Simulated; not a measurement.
Species: Pd3+. Configuration: [Kr] 4d7.

All-electron calculation, scalar-relativistic Kohn-Sham, r2SCAN, spin-polarised, spherical densities, finite nucleus; open shells are filled with parallel spins first (spin-orbit coupling, left out, can overturn this in heavy ions); meta-GGA in the generalised Kohn-Sham scheme; Fermi nuclear charge, rms radius 4.5318 fm. Program: a radial shooting solver on a logarithmic mesh with Libxc functionals.

Energy parts (eV):
part                       energy
total                 -137260.040
kinetic                142379.590
electron-nucleus      -329925.193
Hartree                 54181.005
exchange-correlation    -3895.442

Orbitals (lengths in bohr, moments of r in powers of bohr; r(max) is where P^2 peaks; r(90%) holds 90 % of the orbital's charge):
orbital  occ.  eigenvalue (eV)  r(90%)   r(max)
1s down     1        -24255.84  0.0571  0.02066
1s up       1        -24255.83  0.0571  0.02066
2s up       1        -3591.267   0.214   0.1167
2s down     1        -3590.421   0.214   0.1167
2p up       3        -3221.194   0.196  0.09343
2p down     3        -3220.573   0.196  0.09342
3s up       1        -687.3523   0.557   0.3412
3s down     1        -687.1479   0.557   0.3413
3p up       3        -564.7655   0.569   0.3346
3p down     3        -564.4689   0.569   0.3347
3d up       5        -370.6832   0.566   0.2828
3d down     5        -370.0461   0.566   0.2831
4s up       1        -129.9729    1.37   0.8523
4s down     1        -126.8711    1.36   0.8492
4p up       3         -94.5502    1.51   0.9080
4p down     3         -91.2988    1.51   0.9049
4d up       5         -43.1832    1.99    1.056
4d down     2         -39.9579    2.03    1.057

The highest occupied level is 4d down at -39.958 eV. The density falls to 0.001 e/bohr^3 at r = 3.10 bohr. The electron density at the nucleus is 1.359e+05 e/bohr^3 (large components only). Summed over all electrons, <r^2> = 26.08 bohr^2, which gives a Langevin (diamagnetic) susceptibility term of -20.7 x 10^-6 cm^3/mol.

The calculation behind this took 0.16 s of wall time on one thread (processor not recorded).
